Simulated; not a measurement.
Minus the highest occupied eigenvalue as an estimate of the ionisation energy, Es60+ to Es79+. The LB94 potential has the -1/r tail that LDA and GGA lack but no energy functional. Method: Dirac Kohn-Sham, LB94 model potential, spin-unpolarised, spherical densities, finite nucleus; open shells fill j = l - 1/2 first; Fermi nuclear charge, rms radius 5.85 fm (estimated from 0.836 A^(1/3) + 0.57 fm); computed with a radial shooting solver on a logarithmic mesh with Libxc functionals.

| species | configuration | HOMO | -e(HOMO) (eV) | <r> (bohr) | IE, NIST (eV) | kind |
|---|---|---|---|---|---|---|
| Es60+ | [Kr] 4d3 | 4d3/2 | 3951.5 | 0.272 | 3947 | theory |
| Es61+ | [Kr] 4d2 | 4d3/2 | 4037.9 | 0.270 | 4038 | theory |
| Es62+ | [Kr] 4d1 | 4d3/2 | 4125.0 | 0.269 | 4120 | theory |
| Es63+ | [Kr] | 4p3/2 | 4464.5 | 0.282 | 4456 | theory |
| Es64+ | [Ar] 3d10 4s2 4p5 | 4p3/2 | 4548.6 | 0.280 | 4537 | theory |
| Es65+ | [Ar] 3d10 4s2 4p4 | 4p3/2 | 4633.3 | 0.279 | 4620 | theory |
| Es66+ | [Ar] 3d10 4s2 4p3 | 4p3/2 | 4718.5 | 0.278 | 4700 | theory |
| Es67+ | [Ar] 3d10 4s2 4p2 | 4p1/2 | 5287.8 | 0.250 | 5260 | theory |
| Es68+ | [Ar] 3d10 4s2 4p1 | 4p1/2 | 5382.8 | 0.249 | 5350 | theory |
| Es69+ | [Ar] 3d10 4s2 | 4s1/2 | 5639.1 | 0.254 | 5600 | theory |
| Es70+ | [Ar] 3d10 4s1 | 4s1/2 | 5733.8 | 0.253 | 5690 | theory |
| Es71+ | [Ar] 3d10 | 3d5/2 | 8932.2 | 0.124 | 8960 | theory |
| Es72+ | [Ar] 3d9 | 3d5/2 | 9120.0 | 0.123 | 9140 | theory |
| Es73+ | [Ar] 3d8 | 3d5/2 | 9309.2 | 0.123 | 9330 | theory |
| Es74+ | [Ar] 3d7 | 3d5/2 | 9499.9 | 0.122 | 9530 | theory |
| Es75+ | [Ar] 3d6 | 3d5/2 | 9692.1 | 0.121 | 9720 | theory |
| Es76+ | [Ar] 3d5 | 3d5/2 | 9885.7 | 0.121 | 9910 | theory |
| Es77+ | [Ar] 3d4 | 3d3/2 | 10377.5 | 0.115 | 10400 | theory |
| Es78+ | [Ar] 3d3 | 3d3/2 | 10582.1 | 0.114 | 10590 | theory |
| Es79+ | [Ar] 3d2 | 3d3/2 | 10788.2 | 0.114 | 10810 | theory |

Reference values: NIST Atomic Spectra Database (exp. = measured, semi-emp. = semi-empirical, theory = theoretical value adopted there). Spin polarisation and multiplet splitting are left out.

Beside tabulated values, note that spin-unpolarised runs miss the spin-polarisation part of the exchange energy of open shells.

Timing: 20 timed runs behind this took 0.09 to 0.12 s of wall time each (median 0.11 s), on one thread (processor not recorded).
